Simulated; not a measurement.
**Question.** Name a neutral molecule of B, C, F and H with HOMO energy (PBE/def2-TZVPP) between -6.70 and -6.40 eV and HOMO–LUMO gap (PBE/def2-TZVPP) between 3.55 and 3.85 eV (PBE0-D4/def2-TZVP geometry).

**Answer.** `BB(C)F` (-6.60 eV, 3.59 eV); `BBC(F)C=C` (-6.51 eV, 3.78 eV); `B/C=C(/B)CF` (-6.62 eV, 3.59 eV); `BB(F)/C=C/C` (-6.51 eV, 3.63 eV). Other molecules can fit too; these were computed, each in one conformer that needn't be the lowest.

Wall-clock time of a run on species here: PBE0-D4/def2-TZVP vibrational analysis, 75 s. It ran on 2 threads of AMD EPYC 7B13. Shared host; development build.
